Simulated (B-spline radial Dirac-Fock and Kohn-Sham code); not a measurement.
# Core-level shifts of darmstadtium with charge state

These are calculated numbers from a radial finite-basis atomic code; the model is Dirac-Fock energy differences between relaxed states, corrected for Breit and QED terms. Each ion is free and in its tabulated ground configuration. Electron correlation is not included.

Reference: Ds³⁶⁺, [Xe] 4f14 5d6, with 1s 182875.6 eV, 2p1/2 36935.1 eV, 3p3/2 8226.7 eV, 4s 3973.9 eV, 4p1/2 3731.8 eV, Kα1 (K-L3) 155596.0 eV, Kβ1 (K-M3) 174648.8 eV, Lℓ (L3-M1) 16203.4 eV. Shifts from it, in eV (a dash: the subshell is empty, belongs to an open shell averaged over j, or its hole state is left out as unreliable):

```csv
ion,configuration,1s,2p1/2,3p3/2,4s,4p1/2,Kα1,Kβ1,Lℓ
Ds³⁷⁺,[Xe] 4f14 5d5,+57.6,+57.6,+54.3,+51.3,+51.3,+0.33,+3.26,+2.46
Ds³⁸⁺,[Xe] 4f14 5d4,+115.9,+116.0,+109.3,+103.1,+103.1,+0.68,+6.65,+5.01
Ds³⁹⁺,[Xe] 4f14 5d3,+175.0,+175.1,+164.9,+155.5,+155.5,+1.06,+10.16,+7.64
Ds⁴⁰⁺,[Xe] 4f14 5d2,+234.9,+234.9,+221.1,+208.4,+208.5,+1.45,+13.80,+10.36
Ds⁴¹⁺,[Xe] 4f14 5d1,+295.5,+295.6,+277.9,+261.8,+261.9,+1.87,+17.57,+13.17
Ds⁶⁴⁺,[Kr] 4d10,+2524.6,+2512.8,+2410.4,+2121.1,+2130.3,+14.86,+114.21,+65.60
Ds⁶⁵⁺,[Kr] 4d9,+2656.7,+2644.1,+2525.0,+2215.7,+2224.7,+17.49,+131.79,+77.96
Ds⁶⁶⁺,[Kr] 4d8,+2790.1,+2776.6,+2640.4,+2310.9,+2319.6,+20.21,+149.75,+90.58
```

Over this range K (1s) moves by +2790.1 eV and Kα1 by +20.2 eV: a line is a difference of two levels that shift in the same direction.
